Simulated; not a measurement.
Input:

Input:
```yaml
crystal:
  periodic: [false, false, false]
  atoms:
    - {symbol: C, position_ang: [1.18433742, -0.34199821, 0.02717061]}
    - {symbol: C, position_ang: [-0.09903702, 0.16428071, -0.38733123]}
    - {symbol: O, position_ang: [-1.21338877, 0.30347922, 0.10528581]}
    - {symbol: H, position_ang: [1.47489969, -1.13657405, -0.67327228]}
    - {symbol: H, position_ang: [1.92281574, 0.45922960, -0.11096420]}
    - {symbol: H, position_ang: [1.18123417, -0.70542814, 1.06103945]}
    - {symbol: H, position_ang: [-1.38364183, 0.02124389, 1.04187425]}
basis:
  gaussian:
    orbitals: STO-3G
hamiltonian:
  xc: {name: PBE0}
total_charge: 1
magnetization: {spin_polarized: true, initial_magnetization: 1}
```

Which total energy does the run end on?

-151.33915 Eh (PBE0/STO-3G). The basis has 19 functions.
